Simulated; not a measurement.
`Cl[SiH2][GeH2][Cl]`. Charge 0, multiplicity 1.

```xyz
8

Cl   -0.613   -1.144   -2.264
Si    0.702   -0.257   -0.960
Ge   -0.439    0.182    1.086
Cl   -1.998    1.605    0.616
H     1.840   -1.184   -0.737
H     1.188    1.009   -1.557
H    -1.134   -1.056    1.671
H     0.454    0.845    2.147
```

(1) What are the harmonic wavenumbers in cm⁻¹ at PBE0-D4/def2-TZVP (finite differences of forces, unscaled)? (An estimate is asked.)

(2) Is this a minimum?

(3) Give the ideal-gas thermochemistry at 298.15 K and 1 bar (rigid rotor, harmonic oscillator; point group C1, symmetry number 1).

(4) And at 400, 500, 600, 800 and 1000 K?

## Answers

(1) The program gave: 32, 80, 132, 338, 394, 422, 491, 557, 637, 683, 732, 811, 857, 930, 2147, 2163, 2228, 2249.

(2) Yes, all 18 modes are real.

(3) Zero-point energy 95.0 kJ/mol; H(298) − E = 116.1 kJ/mol; entropy 371.2 J/(mol·K), of which translation 173.3, rotation 121.4, vibration 76.4; G(298) − E = 5.4 kJ/mol. Modes under 100 cm⁻¹ are hindered rotations or soft bends, so the harmonic entropy is rough.

(4) 
| T (K) | H − E (kJ/mol) | S (J/mol/K) | G − E (kJ/mol) |
| --- | --- | --- | --- |
| 400 | 127.6 | 404.2 | -34.1 |
| 500 | 140.1 | 432.1 | -75.9 |
| 600 | 153.5 | 456.6 | -120.4 |
| 800 | 182.5 | 498.1 | -216.0 |
| 1000 | 213.5 | 532.6 | -319.2 |

Wall times of runs on this molecule (8 atoms): PBE0-D4/def2-TZVP relaxation, 20 s; PBE0-D4/def2-TZVP vibrational analysis, 88 s. They ran on 4 threads of Arm Neoverse V2. The hosts were shared with other jobs. The program was a development build.
